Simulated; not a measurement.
All-electron atom: Al III in [He] 2p6 3s1 4s2 (not the ground configuration).

All-electron calculation, Dirac Kohn-Sham, PBEsol, spin-unpolarised, spherical densities, point nucleus. Program: a radial shooting solver on a logarithmic mesh with Libxc functionals.

Energy parts (eV):
total: -6284.953
kinetic: 6298.372
electron-nucleus: -14485.073
Hartree: 2324.537
exchange-correlation: -422.788

Orbitals (lengths in bohr, moments of r in powers of bohr):
orbital  occ.  eigenvalue (eV)   <1/r>  small-component weight
1s1/2       2        -1593.463   12.63                2.11e-03
2p1/2       2        -139.3046   2.374                3.01e-04
2p3/2       4        -138.7886   2.364                3.00e-04
3s1/2       1         -39.1024  0.7898                7.15e-05
4s1/2       2         -14.1972  0.3457                2.38e-05

The highest occupied level is 4s1/2 at -14.197 eV. Summed over all electrons, <r^2> = 41.18 bohr^2, which gives a Langevin (diamagnetic) susceptibility term of -32.6 x 10^-6 cm^3/mol. The density falls to 0.001 e/bohr^3 at r = 5.24 bohr.

The calculation behind this took 0.05 s (wall time) on one thread (processor not recorded).
